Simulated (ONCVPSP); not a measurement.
Building the ONCV potential for thorium (Th) (LDA (Perdew-Wang 92), scalar-relativistic).

* Element: thorium (Th)
* Generator: ONCVPSP 4.0.1
* Type: optimised norm-conserving Vanderbilt (ONCV)
* Functional: LDA (Perdew-Wang 92)
* Relativity: scalar-relativistic
* Frozen core: [Xe] 4f14 5d10
* Valence charge: 12
* Reference configuration: 6s2 6p6 6d1 (charge +3)
* Partial waves: 6s: rc 2.60 bohr, ncon 4, nbas 8, qcut 3.9 1/bohr, 2 projectors, debl 1.6 Ha; 6p: rc 3.15 bohr, ncon 5, nbas 9, qcut 4.5 1/bohr, 2 projectors, debl 0.7 Ha; 6d: rc 3.80 bohr, ncon 4, nbas 9, qcut 4.5 1/bohr, 2 projectors, debl 0.5 Ha; f scattering state at 0.07 Ha: rc 3.55 bohr, ncon 3, nbas 7, qcut 3.1 1/bohr, 2 projectors, debl 3.2 Ha
* Local potential: polynomial inside 1.85 bohr (lpopt 5, dvloc0 1 Ha)
* Core correction: Teter function, fcfact 2, rcfact 1.5

In the s channel the program set the typed energies aside and used -2.518, 0.050 Ha. In the p channel the program set the typed energies aside and used -1.670, 0.050 Ha. In the d channel the program set the typed energies aside and used -0.848, 0.050 Ha. In the f channel the program set the typed energies aside and used -0.961, 0.050 Ha.

All-electron outer shells of the reference configuration (LDA (PZ), scalar-relativistic, ld1.x):

```tsv
shell	level (eV)	outermost node (bohr)	outermost maximum (bohr)
6p	-45.43	0.92	1.67
6d	-23.08	1.12	2.25
```

(1) Estimate the cutoffs (Ha) at which the residual kinetic energy of the hardest occupied pseudo-wave falls to 1 and 0.1 mHa per electron.

(2) Does the potential have ghost states?

(3) Which valence shell sets the plane-wave cutoff?

(4) Tests: 6s2 6p6 6d2 7s2; 6s2 6p6 6d2 7s1; 6s2 6p6 6d2; 6s2 6p6 6d3. Which has the largest error in its energy relative to the reference configuration, and how large is it?

## Answers

(1) 5.8 Ha and 7.7 Ha. The cutoffs count occupied waves only; projector 2 of the f channel, the hardest unoccupied one, needs 27 Ha at the loose tolerance.

(2) No bound ghost flagged; GHOST(+) flagged for s at 37.2 eV.

(3) 6s: 6 Ha for 1 mHa per electron, against 5 Ha for 6d.

(4) 6s2 6p6 6d2 7s2, with +35 meV (all-electron minus pseudo) on -38.59 eV.

Timing: the ONCVPSP run behind this took 7.8 s (wall time) on one thread (processor not recorded).
